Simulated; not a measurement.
Input (CCSD(T)/def2-SVPD):

Input:
```yaml
crystal:
  periodic: [false, false, false]
  atoms:
    - {symbol: In, position_ang: [0.00000000, 0.00000000, 0.00000000]}
    - {symbol: Br, position_ang: [0.00000000, 0.00000000, 2.36845088]}
    - {symbol: Br, position_ang: [-0.00000000, -0.00000000, -2.36845088]}
basis:
  gaussian:
    orbitals: def2-SVPD
total_charge: 1
magnetization: {spin_polarized: false}
correlation: {method: ccsd_t, electrons: outside_noble_gas}
output: {forces: true}
```

Output:

```
Functional definition: HF
integrals: 0.20 GiB planned
1206 factors; integrals over basis functions are off by at most 2.4e-4 eV
mean field: 0.80 GiB planned
mean field evaluation 1: about -145123.1843 eV, gradient 2.5e1 eV
mean field evaluation 2: about -145123.2132 eV, gradient 2.5e1 eV
mean field evaluation 4: about -145125.1027 eV, gradient 1.3e0 eV
mean field evaluation 8: about -145125.1134 eV, gradient 2.1e-5 eV
mean field evaluation 16: about -145125.1117 eV, gradient 5.7e-1 eV
mean field -145125.11335971 eV, -5333.2495466344 hartree, gradient 3.0e-6 eV, S^2 0.000000; 0 other end points of the search recorded, 0 dependent functions left out
37 core orbitals not correlated
reference -145125.11335971 eV, -5333.2495466344 hartree; 8, 8 occupied and 69, 69 virtual orbitals, 1206 factors
densities: 0.43 GiB planned
second order -7.61417518 eV of doubles, -0.00000000 eV of singles
coupled cluster: 0.31 GiB planned
cycle   1  -8.07331590 eV  change   -4.6e-1 eV  update   6.9e-2
cycle   2  -8.23304070 eV  change   -1.6e-1 eV  update   2.1e-2
cycle   3  -8.27290339 eV  change   -4.0e-2 eV  update   1.2e-2
cycle   4  -8.26968452 eV  change    3.2e-3 eV  update   2.9e-3
cycle   5  -8.26832083 eV  change    1.4e-3 eV  update   8.2e-4
cycle   6  -8.26823292 eV  change    8.8e-5 eV  update   2.3e-4
cycle   7  -8.26825117 eV  change   -1.8e-5 eV  update   5.7e-5
cycle   8  -8.26825945 eV  change   -8.3e-6 eV  update   1.9e-5
cycle   9  -8.26825689 eV  change    2.6e-6 eV  update   6.7e-6
cycle  10  -8.26825467 eV  change    2.2e-6 eV  update   2.3e-6
perturbative correction -0.27234681 eV, -0.0100085606 hartree
the calculation of the forces begins
Total energy: -145133.65396119 eV, -5333.5634079498 hartree
Atom 0 at     0.000000     0.000000     0.000000 Å, force     0.000000    -0.000000    -0.000001 eV/Å
Atom 1 at     0.000000     0.000000     2.368451 Å, force    -0.000000     0.000000     0.704772 eV/Å
Atom 2 at    -0.000000    -0.000000    -2.368451 Å, force     0.000000    -0.000000    -0.704771 eV/Å
Dipole moment:     0.000000    -0.000000    -0.000000 e Å
```
